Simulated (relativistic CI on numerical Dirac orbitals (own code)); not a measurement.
## Slater and spin-orbit integrals, Mc51+

Method of calculation: Dirac-Coulomb-Breit CI, KLI orbitals optimised for each configuration, model QED, unscaled Slater integrals (own radial code, finite nucleus).

Slater integrals F^k, G^k are unscaled and averaged over j, outside the closed core [Kr] 4d10; ζ comes from projecting the Hamiltonian with its Breit term on Σ l·s of the shell.

- 4f14.5s2.5p2: F^2(5p,5p) = 231230, ζ(5p) = 1.7601e+06 cm⁻¹; <r>(5p) = 0.4416, <r^2>(5p) = 0.2195 (bohr units).
- 4f14.5s2.5p.5d: ζ(5p) = 1.7619e+06, F^2(5p,5d) = 220730, G^1(5p,5d) = 268130, G^3(5p,5d) = 172120, ζ(5d) = 172280 cm⁻¹; <r>(5p) = 0.4416, <r^2>(5p) = 0.2196, <r>(5d) = 0.4735, <r^2>(5d) = 0.2529 (bohr units).
- 4f14.5s.5p3: F^2(5p,5p) = 231280, G^1(5s,5p) = 283480, ζ(5p) = 1.7557e+06 cm⁻¹; <r>(5s) = 0.4006, <r^2>(5s) = 0.1795, <r>(5p) = 0.4415, <r^2>(5p) = 0.2194 (bohr units).

Averages of the first 10 configurations, taken without configuration mixing, which lowers the lowest level and can move excited configurations by several eV; other configurations of the list can lie among them:

```tsv
Configuration	Parity	States	Average energy above the lowest level (eV)
4f14.5s2.5p2	even	15	434.8
4f14.5s2.5p.5d	odd	60	760.7
4f14.5s.5p3	odd	40	773.5
4f14.5s2.5d2	even	45	1089.7
4f14.5p4	even	15	1122.2
4f14.5s2.5p.5f	even	84	1012.9
4f14.5s.5p2.5d	even	300	1095.2
4f14.5s2.5p.5g	odd	108	1234.5
4f14.5s2.5f2	even	91	1591.6
4f14.5s.5p2.5f	odd	420	1348.0
```

The run behind this took 2 s (wall time) on one thread (processor not recorded).
